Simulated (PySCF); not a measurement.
HS (SMILES [SH-]), charge -1, singlet, at a GFN2-xTB geometry.

Input for PySCF:
```python
from pyscf import gto, scf, cc

mol = gto.M(
    atom='''
S    -0.000000   -0.000000   -0.078636
H     0.000000    0.000000    1.258176
''',
    basis='def2-tzvpp',
    charge=-1,
    spin=0,
    verbose=4,
    max_memory=1800,
)

mf = scf.RHF(mol)
mf.kernel()

mycc = cc.CCSD(mf, frozen=5)
mycc.kernel()
print('E(CCSD) = %.10f' % mycc.e_tot)
```

**Question.** What SCF-reference HOMO-LUMO gap does CCSD/def2-TZVPP (PySCF) give?

**Answer.** 12.08 eV, from the Hartree-Fock orbitals. The LUMO lies above zero, so it is unbound, and its energy is an artefact of the basis, which has no diffuse functions: adding them would lower it and shrink the gap.

**Question.** Predict the total energy from CCSD/def2-TZVPP.

**Answer.** -398.3396 Eh

**Question.** Give the MP2 correlation energy at the level CCSD/def2-TZVPP.

**Answer.** -0.1910 Eh
